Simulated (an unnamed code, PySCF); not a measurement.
Pulling on the I1–H2 bond in HI (multiplicity 1 held). Energies count from the point at 1.615 Å.


| level | energy at R = 6.462 Å (eV) | cost |
|---|---|---|
| R-HF/3-21G | 7.502 | - |
| U-HF/def2-TZVPP | 2.289 | - |
| U-PBE/def2-TZVPP | 3.439 | - |
| R-r2SCAN/def2-TZVPP | 5.271 | ×1 |
| R-wB97X-V/def2-TZVPP | 7.229 | ×2 |
| U-wB97X-V/def2-TZVPP | 3.411 | - |
| R-MP2/def2-TZVPP | 2.239 | - |
| U-MP2/def2-TZVPP | 3.284 | - |
| R-SCS-MP2/def2-TZVPP | 1.140 | - |
| U-SCS-MP2/def2-TZVPP | 3.320 | - |
| R-CCSD/def2-TZVPP | 3.858 | - |
| U-CCSD/def2-TZVPP | 3.313 | - |
| U-CCSD(T)/def2-TZVPP | 3.362 | - |
| R-CCSDT/def2-TZVPP | 3.391 | - |
| R-CCSDT(Q)/def2-TZVPP | 3.351 | ×40 |
| CASSCF(8,5)/def2-TZVPP | 2.930 | - |
| SC-NEVPT2 on CASSCF(8,5)/def2-TZVPP | 3.303 | - |
| FIC-NEVPT4(SD) on CASSCF(8,5)/def2-TZVPP | 3.353 | - |
| FIC-MRCISD on CASSCF(8,5)/def2-TZVPP | 3.321 | - |
| FIC-MRCISD+Q on CASSCF(8,5)/def2-TZVPP | 3.357 | - |

The rows run from 1.140 (R-SCS-MP2/def2-TZVPP) to 7.502 eV (R-HF/3-21G). In def2-TZVPP the value moves U-HF 2.289, U-MP2 3.284, U-CCSD 3.313, U-CCSD(T) 3.362, a shift of 1.073 from U-HF to U-CCSD(T). At this distance R-CCSD ends too high (3.858 eV, against 3.357 eV from FIC-MRCISD+Q), which is a failure of the method on a closed-shell reference and not the bond's true energy; the same holds for the high R-HF, R-r2SCAN and R-wB97X-V values and the low R-MP2 and R-SCS-MP2 ones.

R- and RO- levels are restricted; in cc, def2 and unpolarised 6-31G sets they are followed outwards from rest. U- levels take the lowest unrestricted solution at each point, which mixes spins at long bonds. Active spaces are followed from rest. Curves can end on different states.

Cores are frozen in the correlated methods. Filled d and f shells under p-block atoms count as core. Rows in 3-21G carry no dispersion term and start afresh at each structure; the Pople sets are all-electron and without relativity.

Doubts at one or more of the structures used: a restricted determinant that unrestricted orbitals would lower (R-HF/3-21G, R-r2SCAN/def2-TZVPP, R-wB97X-V/def2-TZVPP, R-MP2/def2-TZVPP, R-SCS-MP2/def2-TZVPP, R-CCSD/def2-TZVPP, R-CCSDT/def2-TZVPP, R-CCSDT(Q)/def2-TZVPP); a spin-contaminated determinant (U-HF/def2-TZVPP, U-PBE/def2-TZVPP, U-wB97X-V/def2-TZVPP, U-MP2/def2-TZVPP, U-SCS-MP2/def2-TZVPP, U-CCSD/def2-TZVPP, U-CCSD(T)/def2-TZVPP); other coupled-cluster roots lie near (R-CCSD/def2-TZVPP, R-CCSDT/def2-TZVPP, R-CCSDT(Q)/def2-TZVPP); T1 above 0.05 (R-CCSDT/def2-TZVPP, R-CCSDT(Q)/def2-TZVPP).

Run with the unnamed code; PySCF for 3-21G rows. Values without a source in brackets are computed. In def2 rows elements past Kr take small-core potentials, without spin–orbit coupling.

Costs are rough ratios of core time to R-PBE/def2-TZVPP (about 1.1 s over the structures, on one shared machine); a dash marks a level with no comparable run of its own.
